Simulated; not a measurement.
`O[SiH2][AlH][SiH3]` + `FC(Cl)C[SiH3]` → `[SiH3]CC([SiH3])Cl` + `O[SiH2][AlH][F]`  (redistribution)

Computed with an electronic-structure code on PBE0-D4/def2-TZVP structures; ΔE is electronic, products minus reactants. CBS: MP2 limit from def2 TZ/QZ plus the TZ coupled-cluster correction, frozen cores. DFT in def2-TZVPP. B3LYP here is the variant with VWN-RPA as its local correlation; programs differ in this. Each species was taken in one conformer, which may not be the lowest.

CCSD(T)/CBS gives -2.52 eV.

Question: Another level gave -2.18 eV. Which?
A. PBE-D4/def2-TZVPP
B. CCSD(T)/def2-TZVPP
C. B3LYP/def2-TZVPP
D. HF/def2-TZVPP

Answer: A. PBE-D4 -2.18, CCSD(T)/def2-TZVPP -2.43, B3LYP -2.33, HF/def2-TZVPP -2.38 eV.

Largest T1 diagnostic among the species: 0.013.

The D4 term adds −0.09 eV with B3LYP and −0.05 eV with PBE0; it sums over pairs of atoms, weighted by their polarisabilities, and B3LYP, whose exchange is more repulsive, gets the larger term. From PBE to PBE0 (25 % exact exchange), in def2-TZVPP and without D4, ΔE moves by −0.07 eV. In def2-TZVPP, CCSD(T) changes the Hartree–Fock value by −0.04 eV (the triples alone add +0.00 eV) and MP2 changes it by −0.27 eV.

CCSD(T)/CBS has its own doubt, a few kJ/mol and more with outer-core shells, so smaller differences from it don't rank the levels.

Wall-clock times of runs on species here (8 to 14 atoms): PBE-D4/def2-TZVPP single point (4 runs), 1.7 to 2.8 s each on 2 to 4 threads, plus one NVIDIA H100 GPU for one of the runs; PBE0-D4/def2-TZVP vibrational analysis, 61 s on 2 threads. They ran on various AMD EPYC, Arm Neoverse and Intel Xeon processors. The hosts and some GPUs were shared, so the times are rough. The program was a development build.
